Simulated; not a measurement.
Isolated molecules relaxed with PBE0-D4/def2-TZVP; ΔE leaves out vibrations. CCSD(T)/CBS adds triple-zeta CCSD(T) − MP2 to the extrapolated MP2 energy (def2 sets, frozen cores). This one scheme is used for every species. Functionals use def2-TZVPP. One conformer a species, not always the lowest.

Reaction (substitution at a C–S bond): `CC(S)[SiH2]F` + NH₃ → `CC(N)[SiH2]F` + H₂S

`CC(S)[SiH2]F`:

Z-matrix (Å, degrees):
```
C
C 1 1.517
H 1 1.094 2 110.4
H 1 1.092 2 111.2 3 120.6
H 1 1.093 2 111.1 3 -119.4
S 2 1.824 1 114.0 3 -176.8
Si 2 1.868 1 116.8 3 63.4
H 2 1.095 1 110.4 3 -61.3
H 6 1.344 2 96.7 1 -61.5
F 7 1.607 2 110.7 1 -51.7
H 7 1.480 2 110.6 1 -171.0
H 7 1.485 2 108.8 1 65.8
```

NH₃:

```xyz
4

N     0.212   -0.011   -0.186
H    -0.341    0.831   -0.294
H    -0.420   -0.796   -0.289
H     0.549   -0.024    0.769
```

`CC(N)[SiH2]F`:

Cartesian coordinates in Å:
```
C 0.151 1.147 1.000
C 0.533 0.028 0.045
N 0.708 -1.224 0.792
Si -0.719 -0.160 -1.345
F -0.285 -1.429 -2.232
H -0.825 0.962 1.459
H 0.100 2.111 0.488
H 0.887 1.220 1.804
H 1.505 0.274 -0.401
H 0.961 -1.986 0.173
H -0.158 -1.489 1.248
H -2.059 -0.462 -0.771
H -0.799 1.009 -2.260
```

H₂S:

Cartesian coordinates in Å:
```
S 0.390 -0.068 0.476
H -0.547 0.840 0.165
H 0.157 -0.772 -0.642
```

(1) Is it downhill or uphill in electronic energy at CCSD(T)/CBS, and by how much? (An estimate is asked.)

(2) What do these levels give: LDA (SPW92), PBE-D4, BLYP-D4, r2SCANh-D4, ωB97M-V, PBE, BLYP, r2SCAN, r2SCAN0, CAM-B3LYP, HF/def2-SVP, SCS-MP2/def2-QZVPP? (An estimate is asked.)

Largest T1 diagnostic among the species: 0.011.

## Answers

(1) Computed: Uphill: ΔE = +10.4 kcal/mol.

(2) The program gave: LDA (SPW92) 8.8, PBE-D4 9.9, BLYP-D4 9.2, r2SCANh-D4 9.8, ωB97M-V 9.6, PBE 9.3, BLYP 8.1, r2SCAN 9.7, r2SCAN0 9.7, CAM-B3LYP 7.7, HF/def2-SVP 4.0, SCS-MP2/def2-QZVPP 10.6 kcal/mol.

At CCSD(T), def2-SVP lies −4.7 kcal/mol from the extrapolated value and def2-TZVPP −0.9 kcal/mol. Leaving LDA and LC-ωPBE aside and taking each functional with its dispersion term where it has one, the values, not all of them listed here, spread over 2.0 kcal/mol, from CAM-B3LYP-D4 to PBE-QIDH.

Wall-clock times of runs on species here (3 to 13 atoms): BLYP-D4/def2-TZVPP single point (4 runs), 0.2 to 2.5 s each; CAM-B3LYP-D4/def2-TZVPP single point (4 runs), 0.25 to 4.3 s each; CCSD(T)/def2-SVP single point (4 runs), 0.15 to 6 s each; B97M-V/def2-TZVPP single point (4 runs), 0.55 to 12 s each; PBE0-D4/def2-TZVP relaxation (4 runs), 0.6 to 26 s each; PBE0-D4/def2-TZVP vibrational analysis (4 runs), 2.9 s to 3.4 min each. They ran on 2 to 4 threads of various AMD EPYC, Arm Neoverse and Intel Xeon processors (where recorded). Some hosts were shared with other jobs. The program was a development build.
